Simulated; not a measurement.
**Worked example: the barrier**

An elementary step of C₂H₈AlNO, singlet (C₂H₈AlNO ([CH3][N]([CH3])[AlH][OH]) → AlHO ([O][AlH]) + C₂H₇N (CNC) (still joined by a long Al–N bond); bonds formed: N2–H6; bonds broken: O5–H6; bonds weakened to dative contacts: Al1–N2). “Start” is the structure reached by relaxing down from the saddle towards the reactants; PBE0-D4/def2-TZVP structures. The saddle:

Al1  (1.348, 0.041, 1.404)
N2  (-0.075, 0.001, 0.084)
C3  (-0.401, -1.228, -0.621)
C4  (-0.415, 1.192, -0.677)
O5  (0.127, 0.059, 2.511)
H6  (-0.464, 0.025, 1.238)
H7  (2.890, 0.045, 1.093)
H8  (-0.241, -2.087, 0.036)
H9  (0.216, -1.356, -1.517)
H10  (-1.452, -1.232, -0.929)
H11  (-0.266, 2.082, -0.061)
H12  (0.200, 1.286, -1.578)
H13  (-1.467, 1.170, -0.984)
(Å)

Program: an electronic-structure code. Basis: def2-TZVPP and def2-QZVPP. Cores are frozen in the correlated methods.

Energies in eV:

| quantity | saddle | start |
| --- | --- | --- |
| Hartree–Fock, triple zeta (X = 3) | -12291.11460 | -12293.95084 |
| Hartree–Fock, quadruple zeta (X = 4) | -12291.59701 | -12294.43963 |
| MP2 correlation, X = 3 | -24.92657 | -24.17865 |
| MP2 correlation, X = 4 | -26.64062 | -25.88783 |
| CCSD(T) correlation, X = 3 | -26.85775 | -26.20020 |

Question: Work out the barrier at the basis limit: extrapolate Hartree–Fock as E(X) = E∞ + A exp(−7.88 √X) and the MP2 correlation as E(X) = E∞ + B X^−2.97 (the exponents that Neese and Valeev fitted for def2-TZVPP and QZVPP), then add CCSD(T) − MP2 in triple zeta.

Answer: Each step is linear, so take the differences first (saddle − start): Hartree–Fock 2.83624 (X = 3) and 2.84262 (X = 4); MP2 correlation -0.74792 and -0.75279; CCSD(T) correlation -0.65755.
Two points give E∞ = E(4) + w [E(4) − E(3)], with w = 1/(exp(7.88 (2 − √3)) − 1) = 0.1377 for Hartree–Fock and w = 1/((4/3)^2.97 − 1) = 0.7407 for the correlation.
Hartree–Fock: 2.84262 + 0.1377 × 0.00638 = 2.8435 eV.
MP2 correlation: -0.75279 + 0.7407 × (-0.00487) = -0.7564 eV.
CCSD(T) − MP2: -0.65755 − (-0.74792) = 0.0904 eV.
Sum: 2.8435 + (-0.7564) + 0.0904 = 2.1775 eV, or 50.21 kcal/mol. Plain CCSD(T) in triple zeta gives 2.1787 eV, so the larger basis shifts the result by -0.0012 eV.

The T1 diagnostic stays at or below 0.020.

Labels in which every atom is bracketed show which atoms are joined, not bond orders.

For scale, one of the runs: CCSD(T)/def2-TZVPP, 278 basis functions, launched by `dft run in.yaml --threads 8 --pin off --events-out ev --progress --plain --max-ram 19148MiB`. The run took 76 s on 8 CPU threads of a Oxide Virtual Turin-like (shared host), with 7.9 GiB of host memory at its peak.
